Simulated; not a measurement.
Values are calculated unless marked as measured or tabulated.
Kinetic energies: the exact non-interacting value of the Kohn-Sham orbitals and orbital-free approximations, as 100 (|E| - |E exact|)/|E exact|, negative where the magnitude is too small. Species: Al2+ [Ne] 3s1; H 1s1. Level of theory: non-relativistic Kohn-Sham, r2SCAN, spin-polarised, spherical densities, point nucleus; meta-GGA in the generalised Kohn-Sham scheme (a radial shooting solver on a logarithmic mesh with Libxc functionals). Every spin shell is full or empty, so the densities are truly spherical. Functionals are evaluated on that one density, not self-consistently.

functional          Al2+         H
exact (hartree)  241.091  0.500173
Thomas-Fermi       -7.67     -8.64
TF + vW           +57.38    +91.36
TF + vW/9          -0.44     +2.47
TF + vW/5          +5.34    +11.36
LC94               +0.19     +2.00
revAPBEK           +0.73     +2.75
Thakkar            +0.05     +2.21
Pearson            -1.80     -2.57
LKT               +33.50    +62.18
PG1               +27.38    +54.80
Ernzerhof          +0.34     +6.26

Of two timed runs behind this, the shorter needed 0.09 s of wall time and the longer 0.17 s, on one thread (processor not recorded).
